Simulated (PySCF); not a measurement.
## Finite-field polarisability of Si⁺ (silicon, charge +1)

[Ne] 3s2 3p1, 2P determinant. Computed with PySCF 2.14 in aug-cc-pVDZ-DK (5s4p2d, 27 functions), with the spin-free X2C one-electron Hamiltonian (Gaussian nucleus). Frozen: [Ne]. Energy changes in a uniform field (μhartree):

| axis | F (au) | HF | MP2 | CCSD | CCSD(T) |
| --- | --- | --- | --- | --- | --- |
| x | 0.0032 | -97.746 | -94.107 | -91.667 | -91.614 |
| x | 0.0064 | -391.017 | -376.467 | -366.708 | -366.497 |
| y | 0.0031 | -98.661 | -95.783 | -92.814 | -92.750 |
| y | 0.0062 | -394.879 | -383.377 | -371.506 | -371.248 |

By symmetry the remaining axis equals x.

Problem. Derive α along x at CCSD(T) from the two fields.

Solution. With ΔE = −αF²/2 − γF⁴/24, α = −(16 ΔE(F) − ΔE(2F))/(6F²) = 17.89 bohr³.

Problem. And the mean polarisability at each level?

Solution. The components xx, yy, zz at CCSD(T) are 17.89, 19.30, 17.89, the third axis being equal by symmetry to one of the two computed. Means: HF 19.57, MP2 18.90, CCSD 18.37, CCSD(T) 18.36 bohr³.

A double-zeta set is small for polarisabilities.
